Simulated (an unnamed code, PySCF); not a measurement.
Input for PySCF:
```python
from pyscf import gto, scf, dft

mol = gto.M(
    atom='''
F    -0.000000   -0.000000   -1.140698
H     0.000000    0.000000    0.000000
F     0.000000    0.000000    1.140698
''',
    basis='sto-3g',
    charge=-1,
    spin=0,
    verbose=4,
)

mf = dft.RKS(mol)
mf.xc = 'wb97m_v'
mf.grids.atom_grid = (99, 590)
mf.grids.prune = None
mf.kernel()
```

Task: Convert this to an input for the unnamed code.

Result: This is not unique; one that fits is 
Unnamed-code input:
```yaml
crystal:
  periodic: [false, false, false]
  atoms:
    - {symbol: F, position_ang: [-0.00000000, -0.00000000, -1.14069843]}
    - {symbol: H, position_ang: [0.00000000, 0.00000000, 0.00000000]}
    - {symbol: F, position_ang: [0.00000000, 0.00000000, 1.14069843]}
basis:
  gaussian:
    orbitals: STO-3G
hamiltonian:
  xc: {name: wB97M-V}
total_charge: -1
accuracy: high
```

Both were run: PySCF gave -197.094122 Eh and the unnamed code -197.094122 Eh, 0.000 mEh apart.
